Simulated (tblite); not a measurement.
Compound: C4H4FO2 (doublet state).
Geometry (GFN2-xTB, Å), atoms numbered from 1 in this order:
```xyz
11
C4H4FO2 angstrom
O     -1.3344   -1.0021   -0.7647
C     -0.5514   -0.4676    0.2941
C      0.9153   -0.7309    0.0765
C      1.5390    0.4360   -0.1153
O      0.7147    1.5126   -0.0298
C     -0.5018    1.0374    0.3307
F     -1.5496    1.7836   -0.0617
H     -2.2198   -0.6223   -0.7268
H     -0.9133   -0.8895    1.2496
H      1.3352   -1.7130    0.0263
H      2.5716    0.6585   -0.3050
```

Computed values, GFN2-xTB/tblite, gas phase, harmonic and unscaled. Against measured fundamentals such values can be off by several per cent, at times by over 20. One conformer, not necessarily the lowest. Open shells enter through the occupations alone, without spin polarisation, and single modes of such species can be off by tens of per cent.

Harmonic wavenumbers (cm⁻¹): 118.3, 175.0, 235.0, 292.5, 413.3, 519.9, 525.9, 636.6, 758.2, 790.8, 812.6, 847.7, 969.2, 1017.2, 1073.8, 1109.5, 1132.6, 1203.5, 1234.6, 1267.8, 1275.2, 1302.0, 1591.7, 2784.8, 3158.4, 3200.4, 3537.9.

A = 3740, B = 3341, C = 1916 MHz; mass 103.020 u (most abundant isotopes); point group C1, symmetry number 1; spin multiplicity 2.

Q: What is the zero-point energy?

A: ½Σν̃ = 15992 cm⁻¹ = 191.31 kJ/mol.

Q: Entropy at 273.15 K, 1 bar (ideal gas, RRHO, classical rotation)?

A: Translation 164.84, rotation 111.87, vibration 47.15, spin (R ln 2) 5.76: S = 329.6 J/(mol K).

Q: And Cp and H(273.15 K) − H(0)?

A: Cp = 98.14 J/(mol K), of which vibrations give 64.88 (their classical limit is 27 R = 224.5); H(273.15 K) − H(0) = 16.89 kJ/mol without the zero-point energy, 7.81 from vibrations.

Q: Which modes carry the vibrational entropy at 273.15 K?

A: 118.3 cm⁻¹: 12.38; 175.0 cm⁻¹: 9.28; 235.0 cm⁻¹: 7.05; 292.5 cm⁻¹: 5.50; 413.3 cm⁻¹: 3.32; 519.9 cm⁻¹: 2.13 J/(mol K); the other 21 give 7.50 together.

Q: Blend soft modes into free rotors: weight 1/[1 + (100 cm⁻¹/ν̃)⁴] for the oscillator and the rest for a rotor with moment μB/(μ + B), μ = h/(8π²ν), B = 10⁻⁴⁴ kg m². What vibrational entropy results?

A: 46.71 J/(mol K) in place of 47.15, which changes −T·S at 273.15 K by +0.12 kJ/mol.

Hindered rotation and anharmonicity are outside this model. Other conformers, if any are populated, would add a mixing term that is left out. The structure is chiral; the term R ln 2 for an equal mix with its mirror image is left out.

The run took 0.17 s on one thread of an Arm Neoverse V2, on a shared host. This covers the Hessian and the dipole derivatives.
